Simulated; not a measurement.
Molecular dynamics of CH5Cl3Hf

Input file:

```yaml
crystal:
  periodic: [false, false, false]
  atoms:
    - { symbol: Hf, position_ang: [-0.2162, -1.0844, -0.6514] }
    - { symbol: C, position_ang: [0.1468, 1.2767, 0.6583] }
    - { symbol: Cl, position_ang: [0.1914, -3.0513, -1.7248] }
    - { symbol: Cl, position_ang: [-1.9759, -1.749, 0.6266] }
    - { symbol: Cl, position_ang: [-0.6945, 0.1738, -2.4894] }
    - { symbol: H, position_ang: [1.0827, 0.253, 0.8222] }
    - { symbol: H, position_ang: [1.7002, -0.5298, 0.8357] }
    - { symbol: H, position_ang: [0.316, 1.9493, 1.4904] }
    - { symbol: H, position_ang: [-0.9066, 0.9501, 0.7028] }
    - { symbol: H, position_ang: [0.3561, 1.8115, -0.2704] }
magnetization:
  spin_polarized: true
basis:
  gaussian: { orbitals: def2-SVP }
hamiltonian:
  xc: pbe
md:
  timestep: 0.5
  n_steps: 150
  ensemble: nve
  temperature: 1000.0
  initial_velocities: maxwell_boltzmann
  seed: 33397
```

Run as:

```bash
$ dft run input.yaml --threads 4 --pin off --max-ram 5120MiB --backend cpu --events-out ev --progress --plain --runs-dir out
```

It starts from a rough guess of a transition structure, not a stationary point.

Output, in part (one step line in 2, the closing report, with atoms numbered from 0):

```
md step     0: t =     0.00 fs  T =  1000.0 K  F+E_penalty+E_count = -39967.83037191 eV  E_kin = 1.034080 eV  conserved = -39966.79629192 eV  (35 SCF iters)
md step     2: t =     1.00 fs  T =  1108.3 K  F+E_penalty+E_count = -39967.94142813 eV  E_kin = 1.146119 eV  conserved = -39966.79530930 eV  (35 SCF iters)
md step     4: t =     2.00 fs  T =  1188.9 K  F+E_penalty+E_count = -39968.02323128 eV  E_kin = 1.229450 eV  conserved = -39966.79378130 eV  (34 SCF iters)
md step     6: t =     3.00 fs  T =  1323.2 K  F+E_penalty+E_count = -39968.16212321 eV  E_kin = 1.368257 eV  conserved = -39966.79386614 eV  (35 SCF iters)
md step     8: t =     4.00 fs  T =  1516.8 K  F+E_penalty+E_count = -39968.36461490 eV  E_kin = 1.568521 eV  conserved = -39966.79609424 eV  (33 SCF iters)
md step    10: t =     5.00 fs  T =  1674.6 K  F+E_penalty+E_count = -39968.53009718 eV  E_kin = 1.731626 eV  conserved = -39966.79847098 eV  (34 SCF iters)
md step    12: t =     6.00 fs  T =  1732.6 K  F+E_penalty+E_count = -39968.58722731 eV  E_kin = 1.791626 eV  conserved = -39966.79560137 eV  (33 SCF iters)
md step    14: t =     7.00 fs  T =  1861.6 K  F+E_penalty+E_count = -39968.71946391 eV  E_kin = 1.925064 eV  conserved = -39966.79440035 eV  (32 SCF iters)
md step    16: t =     8.00 fs  T =  2110.4 K  F+E_penalty+E_count = -39968.98274674 eV  E_kin = 2.182353 eV  conserved = -39966.80039345 eV  (32 SCF iters)
md step    18: t =     9.00 fs  T =  2216.1 K  F+E_penalty+E_count = -39969.09164342 eV  E_kin = 2.291637 eV  conserved = -39966.80000606 eV  (31 SCF iters)
md step    20: t =    10.00 fs  T =  2142.6 K  F+E_penalty+E_count = -39969.01378952 eV  E_kin = 2.215643 eV  conserved = -39966.79814693 eV  (34 SCF iters)
md step    22: t =    11.00 fs  T =  1969.4 K  F+E_penalty+E_count = -39968.83381969 eV  E_kin = 2.036531 eV  conserved = -39966.79728917 eV  (33 SCF iters)
md step    24: t =    12.00 fs  T =  1743.0 K  F+E_penalty+E_count = -39968.59783735 eV  E_kin = 1.802383 eV  conserved = -39966.79545413 eV  (33 SCF iters)
md step    26: t =    13.00 fs  T =  1545.4 K  F+E_penalty+E_count = -39968.39246419 eV  E_kin = 1.598098 eV  conserved = -39966.79436592 eV  (33 SCF iters)
md step    28: t =    14.00 fs  T =  1434.6 K  F+E_penalty+E_count = -39968.27780273 eV  E_kin = 1.483505 eV  conserved = -39966.79429793 eV  (33 SCF iters)
md step    30: t =    15.00 fs  T =  1416.4 K  F+E_penalty+E_count = -39968.25950450 eV  E_kin = 1.464675 eV  conserved = -39966.79482996 eV  (32 SCF iters)
md step    32: t =    16.00 fs  T =  1453.2 K  F+E_penalty+E_count = -39968.29930740 eV  E_kin = 1.502762 eV  conserved = -39966.79654495 eV  (34 SCF iters)
md step    34: t =    17.00 fs  T =  1444.3 K  F+E_penalty+E_count = -39968.29246197 eV  E_kin = 1.493526 eV  conserved = -39966.79893564 eV  (35 SCF iters)
md step    36: t =    18.00 fs  T =  1279.8 K  F+E_penalty+E_count = -39968.12157856 eV  E_kin = 1.323419 eV  conserved = -39966.79816005 eV  (35 SCF iters)
md step    38: t =    19.00 fs  T =  1024.8 K  F+E_penalty+E_count = -39967.85435195 eV  E_kin = 1.059752 eV  conserved = -39966.79459999 eV  (35 SCF iters)
md step    40: t =    20.00 fs  T =   867.5 K  F+E_penalty+E_count = -39967.69162895 eV  E_kin = 0.897069 eV  conserved = -39966.79456021 eV  (35 SCF iters)
md step    42: t =    21.00 fs  T =   847.6 K  F+E_penalty+E_count = -39967.67126294 eV  E_kin = 0.876441 eV  conserved = -39966.79482171 eV  (34 SCF iters)
md step    44: t =    22.00 fs  T =   942.9 K  F+E_penalty+E_count = -39967.77022214 eV  E_kin = 0.975057 eV  conserved = -39966.79516544 eV  (35 SCF iters)
md step    46: t =    23.00 fs  T =  1105.5 K  F+E_penalty+E_count = -39967.94001482 eV  E_kin = 1.143126 eV  conserved = -39966.79688920 eV  (35 SCF iters)
md step    48: t =    24.00 fs  T =  1229.2 K  F+E_penalty+E_count = -39968.06815044 eV  E_kin = 1.271075 eV  conserved = -39966.79707545 eV  (35 SCF iters)
md step    50: t =    25.00 fs  T =  1289.7 K  F+E_penalty+E_count = -39968.12862407 eV  E_kin = 1.333612 eV  conserved = -39966.79501157 eV  (34 SCF iters)
md step    52: t =    26.00 fs  T =  1385.4 K  F+E_penalty+E_count = -39968.22584625 eV  E_kin = 1.432568 eV  conserved = -39966.79327833 eV  (34 SCF iters)
md step    54: t =    27.00 fs  T =  1608.0 K  F+E_penalty+E_count = -39968.45645848 eV  E_kin = 1.662820 eV  conserved = -39966.79363808 eV  (33 SCF iters)
md step    56: t =    28.00 fs  T =  1937.8 K  F+E_penalty+E_count = -39968.79982184 eV  E_kin = 2.003886 eV  conserved = -39966.79593573 eV  (35 SCF iters)
md step    58: t =    29.00 fs  T =  2251.1 K  F+E_penalty+E_count = -39969.12606547 eV  E_kin = 2.327838 eV  conserved = -39966.79822744 eV  (31 SCF iters)
md step    60: t =    30.00 fs  T =  2428.8 K  F+E_penalty+E_count = -39969.31011285 eV  E_kin = 2.511545 eV  conserved = -39966.79856738 eV  (32 SCF iters)
md step    62: t =    31.00 fs  T =  2449.7 K  F+E_penalty+E_count = -39969.33159407 eV  E_kin = 2.533224 eV  conserved = -39966.79837039 eV  (32 SCF iters)
md step    64: t =    32.00 fs  T =  2342.4 K  F+E_penalty+E_count = -39969.21949413 eV  E_kin = 2.422259 eV  conserved = -39966.79723540 eV  (32 SCF iters)
md step    66: t =    33.00 fs  T =  2202.0 K  F+E_penalty+E_count = -39969.07100608 eV  E_kin = 2.277018 eV  conserved = -39966.79398851 eV  (33 SCF iters)
md step    68: t =    34.00 fs  T =  2181.5 K  F+E_penalty+E_count = -39969.05125162 eV  E_kin = 2.255802 eV  conserved = -39966.79544934 eV  (31 SCF iters)
md step    70: t =    35.00 fs  T =  2199.1 K  F+E_penalty+E_count = -39969.07367309 eV  E_kin = 2.274094 eV  conserved = -39966.79957902 eV  (32 SCF iters)
md step    72: t =    36.00 fs  T =  2039.2 K  F+E_penalty+E_count = -39968.90759512 eV  E_kin = 2.108655 eV  conserved = -39966.79894017 eV  (33 SCF iters)
md step    74: t =    37.00 fs  T =  1707.8 K  F+E_penalty+E_count = -39968.56169920 eV  E_kin = 1.765980 eV  conserved = -39966.79571934 eV  (33 SCF iters)
md step    76: t =    38.00 fs  T =  1372.9 K  F+E_penalty+E_count = -39968.21301908 eV  E_kin = 1.419641 eV  conserved = -39966.79337812 eV  (33 SCF iters)
md step    78: t =    39.00 fs  T =  1172.0 K  F+E_penalty+E_count = -39968.00478371 eV  E_kin = 1.211963 eV  conserved = -39966.79282111 eV  (34 SCF iters)
md step    80: t =    40.00 fs  T =  1144.6 K  F+E_penalty+E_count = -39967.97711215 eV  E_kin = 1.183577 eV  conserved = -39966.79353526 eV  (33 SCF iters)
md step    82: t =    41.00 fs  T =  1257.6 K  F+E_penalty+E_count = -39968.09488348 eV  E_kin = 1.300434 eV  conserved = -39966.79444964 eV  (33 SCF iters)
md step    84: t =    42.00 fs  T =  1451.6 K  F+E_penalty+E_count = -39968.29790257 eV  E_kin = 1.501114 eV  conserved = -39966.79678809 eV  (33 SCF iters)
md step    86: t =    43.00 fs  T =  1594.2 K  F+E_penalty+E_count = -39968.44886215 eV  E_kin = 1.648498 eV  conserved = -39966.80036440 eV  (32 SCF iters)
md step    88: t =    44.00 fs  T =  1552.3 K  F+E_penalty+E_count = -39968.40219030 eV  E_kin = 1.605164 eV  conserved = -39966.79702587 eV  (32 SCF iters)
md step    90: t =    45.00 fs  T =  1524.0 K  F+E_penalty+E_count = -39968.36801598 eV  E_kin = 1.575929 eV  conserved = -39966.79208709 eV  (32 SCF iters)
md step    92: t =    46.00 fs  T =  1726.0 K  F+E_penalty+E_count = -39968.58266756 eV  E_kin = 1.784862 eV  conserved = -39966.79780541 eV  (32 SCF iters)
md step    94: t =    47.00 fs  T =  1892.9 K  F+E_penalty+E_count = -39968.75829041 eV  E_kin = 1.957372 eV  conserved = -39966.80091815 eV  (32 SCF iters)
md step    96: t =    48.00 fs  T =  1827.2 K  F+E_penalty+E_count = -39968.68654431 eV  E_kin = 1.889453 eV  conserved = -39966.79709173 eV  (33 SCF iters)
md step    98: t =    49.00 fs  T =  1688.1 K  F+E_penalty+E_count = -39968.53879651 eV  E_kin = 1.745597 eV  conserved = -39966.79319951 eV  (32 SCF iters)
md step   100: t =    50.00 fs  T =  1681.4 K  F+E_penalty+E_count = -39968.53095265 eV  E_kin = 1.738672 eV  conserved = -39966.79228044 eV  (32 SCF iters)
md step   102: t =    51.00 fs  T =  1867.0 K  F+E_penalty+E_count = -39968.72415143 eV  E_kin = 1.930637 eV  conserved = -39966.79351429 eV  (33 SCF iters)
md step   104: t =    52.00 fs  T =  2182.8 K  F+E_penalty+E_count = -39969.05261923 eV  E_kin = 2.257215 eV  conserved = -39966.79540400 eV  (31 SCF iters)
md step   106: t =    53.00 fs  T =  2510.4 K  F+E_penalty+E_count = -39969.39467572 eV  E_kin = 2.596002 eV  conserved = -39966.79867323 eV  (32 SCF iters)
md step   108: t =    54.00 fs  T =  2658.0 K  F+E_penalty+E_count = -39969.55106666 eV  E_kin = 2.748565 eV  conserved = -39966.80250168 eV  (31 SCF iters)
md step   110: t =    55.00 fs  T =  2451.5 K  F+E_penalty+E_count = -39969.33519192 eV  E_kin = 2.535008 eV  conserved = -39966.80018368 eV  (33 SCF iters)
md step   112: t =    56.00 fs  T =  2057.2 K  F+E_penalty+E_count = -39968.91950650 eV  E_kin = 2.127331 eV  conserved = -39966.79217556 eV  (33 SCF iters)
md step   114: t =    57.00 fs  T =  1872.2 K  F+E_penalty+E_count = -39968.72959567 eV  E_kin = 1.936021 eV  conserved = -39966.79357499 eV  (34 SCF iters)
md step   116: t =    58.00 fs  T =  1849.9 K  F+E_penalty+E_count = -39968.71196928 eV  E_kin = 1.912913 eV  conserved = -39966.79905674 eV  (35 SCF iters)
md step   118: t =    59.00 fs  T =  1706.9 K  F+E_penalty+E_count = -39968.56261384 eV  E_kin = 1.765066 eV  conserved = -39966.79754743 eV  (35 SCF iters)
md step   120: t =    60.00 fs  T =  1464.0 K  F+E_penalty+E_count = -39968.30820883 eV  E_kin = 1.513874 eV  conserved = -39966.79433519 eV  (35 SCF iters)
md step   122: t =    61.00 fs  T =  1276.9 K  F+E_penalty+E_count = -39968.11339415 eV  E_kin = 1.320378 eV  conserved = -39966.79301604 eV  (36 SCF iters)
md step   124: t =    62.00 fs  T =  1227.2 K  F+E_penalty+E_count = -39968.06185170 eV  E_kin = 1.269027 eV  conserved = -39966.79282497 eV  (35 SCF iters)
md step   126: t =    63.00 fs  T =  1333.6 K  F+E_penalty+E_count = -39968.17204487 eV  E_kin = 1.379083 eV  conserved = -39966.79296151 eV  (35 SCF iters)
md step   128: t =    64.00 fs  T =  1580.8 K  F+E_penalty+E_count = -39968.42954675 eV  E_kin = 1.634645 eV  conserved = -39966.79490169 eV  (35 SCF iters)
md step   130: t =    65.00 fs  T =  1856.5 K  F+E_penalty+E_count = -39968.71845188 eV  E_kin = 1.919721 eV  conserved = -39966.79873048 eV  (35 SCF iters)
md step   132: t =    66.00 fs  T =  1987.1 K  F+E_penalty+E_count = -39968.85396845 eV  E_kin = 2.054805 eV  conserved = -39966.79916348 eV  (33 SCF iters)
md step   134: t =    67.00 fs  T =  1972.2 K  F+E_penalty+E_count = -39968.83739901 eV  E_kin = 2.039394 eV  conserved = -39966.79800501 eV  (31 SCF iters)
md step   136: t =    68.00 fs  T =  1889.4 K  F+E_penalty+E_count = -39968.75253022 eV  E_kin = 1.953794 eV  conserved = -39966.79873623 eV  (32 SCF iters)
md step   138: t =    69.00 fs  T =  1765.7 K  F+E_penalty+E_count = -39968.62153627 eV  E_kin = 1.825885 eV  conserved = -39966.79565172 eV  (32 SCF iters)
md step   140: t =    70.00 fs  T =  1719.7 K  F+E_penalty+E_count = -39968.57482775 eV  E_kin = 1.778273 eV  conserved = -39966.79655444 eV  (33 SCF iters)
md step   142: t =    71.00 fs  T =  1715.3 K  F+E_penalty+E_count = -39968.57073461 eV  E_kin = 1.773747 eV  conserved = -39966.79698780 eV  (32 SCF iters)
md step   144: t =    72.00 fs  T =  1703.3 K  F+E_penalty+E_count = -39968.55741262 eV  E_kin = 1.761378 eV  conserved = -39966.79603490 eV  (32 SCF iters)
md step   146: t =    73.00 fs  T =  1710.9 K  F+E_penalty+E_count = -39968.56473861 eV  E_kin = 1.769201 eV  conserved = -39966.79553767 eV  (32 SCF iters)
md step   148: t =    74.00 fs  T =  1764.2 K  F+E_penalty+E_count = -39968.61925807 eV  E_kin = 1.824299 eV  conserved = -39966.79495879 eV  (32 SCF iters)
md step   150: t =    75.00 fs  T =  1883.6 K  F+E_penalty+E_count = -39968.74354942 eV  E_kin = 1.947775 eV  conserved = -39966.79577427 eV  (34 SCF iters)
Total energy: -39968.74362614 eV, -1468.8242364731 hartree
Atom 0 at    -0.211217    -1.230371    -0.635389 Å, force    -0.784184     0.566108     0.843804 eV/Å
Atom 1 at     0.185762     2.428310     0.347395 Å, force    -1.110171    -1.784477     0.262411 eV/Å
Atom 2 at     0.249382    -3.037293    -1.839119 Å, force     0.110427    -1.584010    -1.116910 eV/Å
Atom 3 at    -2.136419    -1.729465     0.661301 Å, force     0.411675     0.140238    -0.115180 eV/Å
Atom 4 at    -0.627399     0.378882    -2.330713 Å, force     0.289517     0.083311     0.106466 eV/Å
Atom 5 at     0.992474     2.677496    -0.294896 Å, force     1.280735    -0.678787    -1.974293 eV/Å
Atom 6 at     1.358551    -1.733856     0.274445 Å, force    -0.095502     0.840648     0.100111 eV/Å
Atom 7 at     0.600496     3.061876     1.105337 Å, force    -0.357887     0.387115     2.035351 eV/Å
Atom 8 at     0.218954     1.199434     0.710517 Å, force    -0.407234     3.471275    -0.996039 eV/Å
Atom 9 at    -0.722540     2.961876    -0.125900 Å, force     0.662624    -1.441422     0.854278 eV/Å
Dipole moment:     0.141732     0.401002     0.101626 e Å
```

The run went to its last step. The conserved energy stayed within 0.63 meV per atom of its start (net change 0.052 meV per atom), so the integration is sound. The kinetic energy rose, since the run started high on the potential surface and went downhill. It ends in pieces (CH4 + Cl3HHf), so much of that is their flight and rotation, not heat. A run of 0.075 ps of so small a system gives no equilibrium averages. The orbitals were unrestricted but ended closed-shell.

The planned step would form Hf1–H7, C2–H6 and break Hf1–C2, H6–H7. These pairs go: Hf1–H7 2.49 → 1.88 Å, C2–H6 1.40 → 1.06 Å, Hf1–C2 2.72 → 3.81 Å, H6–H7 1.00 → 4.46 Å. In the last frame they stand as after the step (other bonds may differ from the relaxed reactants and products). Also parted: Hf1–H6 2.38 → 4.10 Å, Hf1–H9 2.54 → 2.81 Å. It ends as CH4 + Cl3HHf. Pairs count as bonded within 1.25 times the sum of covalent radii (0.12 Å more for H–H).

Last frame:

```xyz
10
Properties=species:S:1:pos:R:3
Hf -0.211 -1.230 -0.635
C 0.186 2.428 0.347
Cl 0.249 -3.037 -1.839
Cl -2.136 -1.730 0.661
Cl -0.627 0.379 -2.331
H 0.993 2.678 -0.295
H 1.359 -1.734 0.274
H 0.601 3.062 1.105
H 0.219 1.199 0.711
H -0.723 2.962 -0.126
```

Time of the run: 13 min on 4 threads of Arm Neoverse N1, with other jobs on the host, peak memory 0.26 GiB.
